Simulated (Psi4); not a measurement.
The aim was a calculation of C₄H₁₂Sn (SMILES [CH3][Sn]([CH3])([CH3])[CH3]), singlet, geometry from GFN2-xTB (such geometries of metal compounds can be far from the true shape) (all electrons, no relativity) with M06-2X/STO-3G run with Psi4.

Psi4 was given this input:
```
memory 2 GB

molecule mol {
0 1
  C    -0.327347   -1.518834   -1.549445
  Sn   -0.000000   -0.000000    0.000000
  C    -0.053430    1.996137   -0.909602
  C    -1.575570   -0.153808    1.519446
  C     1.956347   -0.323495    0.939602
  H    -1.290480   -1.374051   -2.024837
  H    -0.304138   -2.512462   -1.117299
  H     0.442887   -1.457328   -2.309408
  H     0.106731    2.759911   -0.157550
  H    -1.014042    2.173271   -1.379105
  H     0.719324    2.089994   -1.663676
  H    -2.550192    0.003538    1.072300
  H    -1.563850   -1.134872    1.979838
  H    -1.429419    0.590178    2.293855
  H     2.000575   -1.306120    1.394658
  H     2.747599   -0.250987    0.202548
  H     2.135005    0.418930    1.708675

set basis sto-3g
set reference rks
set scf_type pk

energy('m06-2x')
print_variables()
```

What the program printed (banner, timings and long lists left out):

```
Traceback (most recent call last):
  File "psi4", line 375, in <module>

  File "<string>", line 15
SyntaxError: '{' was never closed

!--------------------------------!
!                                !
!  '{' was never closed          !
!                                !
!--------------------------------!
```

Question: Diagnose this run.

Answer: The molecule block isn't closed. The program stops before any SCF cycle: `SyntaxError: '{' was never closed`. Mend: close it with }.
```diff
+}
```
The mended run converges to -6123.30362 Eh.
